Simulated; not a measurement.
Reactions of CH$_{6}$Cl$_{2}$Si$_{2}$, SMILES `C[SiH2][SiH](Cl)Cl`.

Computed with an electronic-structure code on PBE0-D4/def2-TZVP structures; ΔE is electronic, products minus reactants. CBS: MP2 limit from def2 TZ/QZ plus the TZ coupled-cluster correction, frozen cores. This one scheme is used for every species. DFT in def2-TZVPP. def2 core potentials past Kr. For Ge, Sn outer-core shells are correlated without core-valence functions, which leaves a few kJ/mol of doubt a bond. Scalar relativity is left out up to krypton. Each species was taken in one conformer, which may not be the lowest.

```csv
reaction,CCSD(T)/CBS(def2) (eV)
`C[SiH2][SiH](Cl)Cl` + `BN[SiH](C)C` → `BN([SiH2]C)[SiH](C)C` + dichlorosilane,?
`C[SiH2][SiH](Cl)Cl` + `[CH3][AlH2]` → `C[SiH2][CH2][AlH2]` + dichlorosilane,-0.10
`C[SiH2][SiH](Cl)Cl` + HCl → `C[SiH2]Cl` + dichlorosilane,?
`C[SiH2][SiH](Cl)Cl` + `S[SiH2]Cl` → `Cl[SiH2]S[SiH](Cl)Cl` + `C[SiH3]`,-0.65
`C[SiH2][SiH](Cl)Cl` + CH₃SH → `CS[SiH](Cl)Cl` + `C[SiH3]`,-0.68
`C[SiH2][SiH](Cl)Cl` + `F[SiH]([SiH3])C[SiH3]` → `[SiH3]C[SiH](Cl)Cl` + `C[SiH2][SiH](F)[SiH3]`,0.00
`C[SiH2][SiH](Cl)Cl` + `[NH2][SnH3]` → `C[SiH2][NH][SnH3]` + dichlorosilane,-0.64
`C[SiH2][SiH](Cl)Cl` + `FC(S)S` → `C[SiH2]C(F)S` + `S[SiH](Cl)Cl`,-1.08
`C[SiH2][SiH](Cl)Cl` + GeH₄ → `Cl[SiH](Cl)[GeH3]` + `C[SiH3]`,?
`C[SiH2][SiH](Cl)Cl` + `C=C[SiH2]N` → `C=C[SiH2]N[SiH](Cl)Cl` + `C[SiH3]`,-0.84
```

**Question.** Fill in the missing values. (Best estimate.)

**Answer.** The calculation gave: `C[SiH2][SiH](Cl)Cl` + `BN[SiH](C)C` → `BN([SiH2]C)[SiH](C)C` + dichlorosilane: -0.49 eV; `C[SiH2][SiH](Cl)Cl` + HCl → `C[SiH2]Cl` + dichlorosilane: -1.02 eV; `C[SiH2][SiH](Cl)Cl` + GeH₄ → `Cl[SiH](Cl)[GeH3]` + `C[SiH3]`: -0.13 eV.

Largest T1 diagnostic: 0.013, for `[NH2][SnH3]`.

Wall times of runs on species here (2 to 21 atoms): PBE0-D4/def2-TZVPP single point (25 runs), 0.2 to 9.5 s each on 2 to 4 threads, plus one NVIDIA H100 GPU for 5 of the runs; PBE0-D4/def2-TZVP vibrational analysis (18 runs), 1.5 s to 8.4 min each on 2 to 4 threads. They ran on various AMD EPYC, Arm Neoverse and Intel Xeon processors (where recorded). Some hosts and some GPUs were shared with other jobs. The program was a development build.
